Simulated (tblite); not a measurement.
Species: C₄H₁₀AlNS.
SMILES with atom numbers: `[CH3:1][AlH2-:2][S@+:3]([CH3:4])[CH2:5][C:6]#[N:7]` (hydrogens: H8, H9, H10 on C1; H11, H12 on Al2; H13, H14, H15 on C4; H16, H17 on C5)
Bond orders are those of one Lewis drawing.

Computed with GFN2-xTB (tblite), gas phase: nudged elastic band of 9 images (0 to 8), spring 0.2 eV/Å², climbing image at the end, force threshold 0.05 eV/Å. The top image wasn't refined or checked by frequencies; at this threshold it can lie a kcal/mol or more above the true saddle point of the method.

Path: rotation about C5–S3 (sp3 carbon bound to sulfur, sulfur bonded to Al and 2 C), followed by the dihedral C6–C5–S3–Al2, from -109° to 45°. Start geometry (image 0):
```
atom  x, y, z in Å
C1      2.639   -0.820    0.117
Al2     0.856   -0.780    0.999
S3     -0.516   -0.045   -0.964
C4     -0.013    1.695   -0.886
C5     -2.002    0.021    0.110
C6     -2.893   -1.049   -0.240
N7     -3.607   -1.893   -0.528
H8      2.974    0.134   -0.312
H9      2.701   -1.556   -0.696
H10     3.418   -1.108    0.834
H11    -0.068   -2.017    1.242
H12     0.395    0.459    1.867
H13    -0.828    2.321   -1.235
H14     0.281    1.954    0.130
H15     0.836    1.796   -1.555
H16    -2.495    0.981   -0.051
H17    -1.686   -0.082    1.158
```

The first guess turns that dihedral rigidly in even steps and adds one set of random displacements (0.04 Å standard deviation a coordinate) to every inner image. Energies of the images above image 0 (eV) in the early part of the optimisation:

| iteration | 1 | 2 | 3 | 4 | 5 | 6 | 7 | 8 |
| --- | --- | --- | --- | --- | --- | --- | --- | --- |
| 0 | 0.664 | 0.768 | 1.051 | 1.302 | 1.215 | 1.279 | 1.500 | 0.035 |
| 10 | 0.047 | 0.147 | 0.361 | 0.475 | 0.434 | 0.435 | 0.487 | 0.035 |
| 20 | 0.028 | 0.120 | 0.293 | 0.362 | 0.328 | 0.322 | 0.347 | 0.035 |
| 30 | 0.022 | 0.094 | 0.163 | 0.170 | 0.172 | 0.163 | 0.138 | 0.035 |
| 40 | 0.019 | 0.090 | 0.157 | 0.162 | 0.162 | 0.153 | 0.129 | 0.035 |
| 50 | 0.018 | 0.089 | 0.155 | 0.159 | 0.159 | 0.149 | 0.126 | 0.035 |
| 60 | 0.017 | 0.084 | 0.143 | 0.145 | 0.144 | 0.132 | 0.109 | 0.035 |
| 70 | 0.016 | 0.076 | 0.126 | 0.131 | 0.125 | 0.111 | 0.092 | 0.035 |
| 80 | 0.016 | 0.075 | 0.126 | 0.130 | 0.124 | 0.110 | 0.092 | 0.035 |
| 90 | 0.016 | 0.074 | 0.124 | 0.129 | 0.122 | 0.107 | 0.089 | 0.035 |

Problem. Where does the band end, and how far was the first guess from it?

Solution. Final energies, images 1 to 8: 0.015, 0.067, 0.110, 0.115, 0.106, 0.090, 0.071, 0.035 eV. The highest point drops from 1.50 eV (image 7) to 0.115 eV (image 4), by 1.39 eV. Image 4 moved by 0.21 Å rms, its dihedral from -28° to -33°. The end images are fixed. The true force on the top image ends at 0.030 eV/Å, and the largest on any image at 0.05 eV/Å; away from the top, the method drives only the force across the path to zero. The last saved iteration is 130.

The cost below is that of the whole band run. On AMD EPYC 9R14, one thread, on a shared host, this took 8.6 s wall and 0.18 GiB of memory at its peak.
